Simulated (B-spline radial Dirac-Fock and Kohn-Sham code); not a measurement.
## EELS cross sections of the Bk M1 edge

System: the free berkelium atom, configuration [Rn] 5f9 7s2. The computed values come from a B-spline atomic structure program: the first Born approximation with generalised oscillator strengths from a Dirac-Hartree-Slater potential (longitudinal and transverse terms; continuum final states only, so no white lines or fine structure). The edge is taken at 6545.0 eV (tabulated value).

Partial cross sections σ(β, Δ) in barn, integrated over a window Δ above the edge and up to the collection semi-angle β, for parallel illumination:

```
E₀ (kV)  β (mrad)  Δ = 25 eV  Δ = 50 eV  Δ = 100 eV  Δ = 200 eV  Δ = 300 eV
     60         5    0.00322    0.00634      0.0124      0.0240      0.0349
     60        10     0.0128     0.0251      0.0493      0.0954       0.139
     60        20     0.0494     0.0973       0.191       0.370       0.537
     80         5          ?          ?           ?           ?           ?
    100         5    0.00559     0.0110      0.0216      0.0419      0.0608
    120         5    0.00682     0.0135      0.0264      0.0511      0.0744
    120        20     0.0957      0.189       0.371       0.719        1.05
    120       100      0.765       1.52        3.02        5.90        8.66
    200        10     0.0466     0.0921       0.181       0.351       0.510
    200        20      0.149      0.295       0.580        1.13        1.65
    200        50      0.440      0.869        1.71        3.35        4.90
    200       100      0.775       1.56        3.11        6.11        8.98
    300        20      0.205      0.405       0.799        1.56        2.27
    300       100      0.778       1.58        3.18        6.28        9.26
```

Problem. Give the row for 80 kV and 5 mrad.

Solution. 0.00439 b for 25 eV, 0.00864 b for 50 eV, 0.0170 b for 100 eV, 0.0328 b for 200 eV, 0.0477 b for 300 eV.
